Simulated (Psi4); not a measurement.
Here is a job for Psi4.
```
memory 2 GB

molecule {
0 2
O     0.08881149    1.41624147   -0.02329658
C     0.00962973    0.14136308    0.27258208
H     0.01101452    0.11356863    1.39709535
C    -1.32014766   -0.54404154   -0.11876877
C     1.24109746   -0.70477262   -0.12589560
H    -1.36361392   -0.61281193   -1.20330932
H     1.26961269   -0.77806021   -1.21063645
H    -2.16293297    0.05262281    0.21942231
H     2.15372551   -0.21826934    0.20741092
H    -1.38199246   -1.54074182    0.30800656
H     1.18021755   -1.70153345    0.30087704
}

set {
  basis sto-3g
  reference uks
}

energy('m06-2x')
print_variables()
```

Q: What dipole moment does M06-2X/STO-3G in Psi4 give?

A: 1.25 D

Q: Give the total energy at the level M06-2X/STO-3G.

A: -191.2090 Eh

These values belong to the state on which the SCF converged, which isn't shown to be the lowest.
